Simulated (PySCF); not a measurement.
Match each property card to its molecule.

Structures:
1. `C=NC1=COC=CC1`
2. `COC1=NC1`
3. `CCC#CB(Cl)Cl`

Card P (geometry GFN2-xTB):
* Rotational constants A, B, C: 18.127, 3.650, 3.163 GHz
* Static isotropic polarisability (wB97X-D/def2-SVPD): 45.5 au
* Point group: Cs
* Isotropic shieldings of nuclei other than C and H, by class (GIAO PBE0/pcSseg-1): 35 (1 N), 232 (1 O) ppm
* Strongest line among the 8 lowest singlet transitions (TDDFT wB97X-D/def2-SVPD): S4 at 7.86 eV (158 nm, f = 0.092)
* Lowest triplet excitation (Tamm–Dancoff) (TDA wB97X-D/def2-SVPD): 5.21 eV
* 13C chemical shifts (computed TMS as zero) by class (GIAO PBE0/pcSseg-1): 180.6 (1 C), 58.0 (1 C), 30.5 (1 C) ppm

Card Q (geometry PBE0-D3(BJ)/def2-SVP):
* Rotational constants A, B, C: 2.820, 0.740, 0.591 GHz
* Static isotropic polarisability (B3LYP/def2-SVPD): 95.6 au
* Vertical ionisation energy (ΔSCF B3LYP/def2-SVPD): 9.90 eV
* Dipole moment (B3LYP/def2-SVPD): 3.32 D
* HOMO energy (B3LYP/def2-SVPD): -7.79 eV
* Strongest line among the 10 lowest singlet transitions (TDDFT B3LYP/def2-SVPD): S9 at 7.28 eV (170 nm, f = 0.515)

Card R (geometry GFN2-xTB):
- Rotational constants A, B, C: 4.901, 1.612, 1.237 GHz
- Static isotropic polarisability (PBE0/def2-SVPD): 81.8 au
- Lowest singlet excitation (TDDFT PBE0/def2-SVPD): 3.86 eV (322 nm, f = 0.093)
- Dipole moment (PBE0/def2-SVPD): 0.79 D
- Isotropic shieldings of nuclei other than C and H, by class (GIAO PBE0/pcSseg-1): -133 (1 N), 181 (1 O) ppm
- 13C chemical shifts (computed TMS as zero) by class (GIAO PBE0/pcSseg-1): 147.4 (1 C), 146.8 (1 C), 135.1 (1 C), 130.2 (1 C), 106.9 (1 C), 30.8 (1 C) ppm

Each SMILES stands for a single optimised conformer of the isolated species, non-relativistic unless stated; the electronic structure was computed with PySCF and density fitting. NMR classes are plain means over equivalent atoms (diastereotopic ones count apart unless rotation or inversion swaps them), as if these changed places fast.

Question: Which card belongs to which structure?

Answer: P = 2, Q = 3, R = 1. What ties each card to its structure:
- 1 (card R), C6H7NO, monoisotopic mass 109.1 u, 8 heavy atoms: 6 C in 6 classes; the least shielded carbon (147.4 ppm) is an imine carbon; an asymmetric top with C = 1.237 GHz; polarisability 81.8 au for 58 electrons; dipole 0.79 D.
- 2 (card P), C3H5NO, monoisotopic mass 71.0 u, 5 heavy atoms: 3 C in 3 classes; point group Cs; the least shielded carbon (180.6 ppm) is a C=N carbon; an asymmetric top with C = 3.163 GHz, the highest such constant on the cards; polarisability 45.5 au for 38 electrons.
- 3 (card Q), C4H5BCl2, monoisotopic mass 134.0 u, 7 heavy atoms: an asymmetric top with C = 0.591 GHz, the lowest such constant on the cards; polarisability 95.6 au for 68 electrons; dipole 3.32 D.

Wall-clock times: TDDFT wB97X-D/def2-SVPD (10 atoms), 14 s; PBE0/pcSseg-1 NMR shielding (2 runs, 10 to 15 atoms), 7.1 to 27 s each; TDDFT PBE0/def2-SVPD (15 atoms), 31 s; PBE0-D3(BJ)/def2-SVP geometry optimisation (12 atoms), 97 s; TDDFT B3LYP/def2-SVPD (12 atoms), 4.4 min. They ran on one thread of various Arm Neoverse and Intel Xeon processors (where recorded). The times give a sense of scale, and aren't a controlled comparison. Some hosts were shared with other jobs.
